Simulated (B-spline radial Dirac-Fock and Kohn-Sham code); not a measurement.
# The free plutonium atom: differential elastic cross section for electrons at 108 keV

Model: relativistic (Dirac) partial waves in the static field of the Dirac-Fock atom with Furness-McCarthy exchange, without polarisation or absorption potentials. Program: a radial atomic solver.

```csv
θ (°),dσ/dΩ (Å²/sr),Sherman function
0,407,0.000
0.5,167,0.000
1,59.0,0.000
2,12.3,0.000
4,1.65,0.000
8,0.184,0.000
12,0.0486,0.000
16,0.0181,0.002
24,0.00429,0.015
32,0.00156,0.038
45,0.000500,0.061
60,0.000218,0.000
75,0.000125,-0.146
90,8.39e-05,-0.318
105,6.18e-05,-0.459
120,4.90e-05,-0.528
135,4.15e-05,-0.504
150,3.71e-05,-0.392
165,3.49e-05,-0.213
180,3.41e-05,0.000
```

The total elastic cross section is 0.295 Å², the first transport cross section 0.00176 Å² and the second, weighted with (3/2) sin²θ, 0.00372 Å². The mean deflection is ⟨1 − cos θ⟩ = 0.00596, and 0.11 % of the collisions scatter beyond 90°.

Values without a named source are computed, but for edge energies of neutral atoms, which are taken from tables.
